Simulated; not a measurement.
Q: Charge is removed step by step from the 6s1/2 level of Pr+, starting from [Xe] 4f3 6s1. Code: a radial shooting solver on a logarithmic mesh with Libxc functionals. Model: Dirac Kohn-Sham, PBE, spin-unpolarised, spherical densities, finite nucleus; open shells are shared between the two j in proportion to 2j + 1; Fermi nuclear charge, rms radius 4.8919 fm. At the starting occupation the eigenvalue is -8.078 eV. Estimate the energy to remove one whole electron from this level, the eigenvalue at the end, and how far E(n) bends from a straight line.

A: Delta-SCF 10.624 eV; final eigenvalue -13.182 eV; the deviation from the straight line is -0.649 eV at 0.5 electron removed, the largest on the grid computed. Slater's transition state (half an electron removed) gives 10.602 eV. Integrating minus the eigenvalue over the occupation (Janak's theorem) gives 10.623 eV. The mean slope of the eigenvalue, de/dn, is 5.10 eV per electron. Ionisation energy of Pr+ in the NIST Atomic Spectra Database: 10.63 eV (semi-empirical).

Beside tabulated values, note that spin-unpolarised runs miss the spin-polarisation part of the exchange energy of open shells.

Time and hardware: 9 timed runs behind this took 0.11 to 0.13 s of wall time each (median 0.12 s), on one thread (processor not recorded).
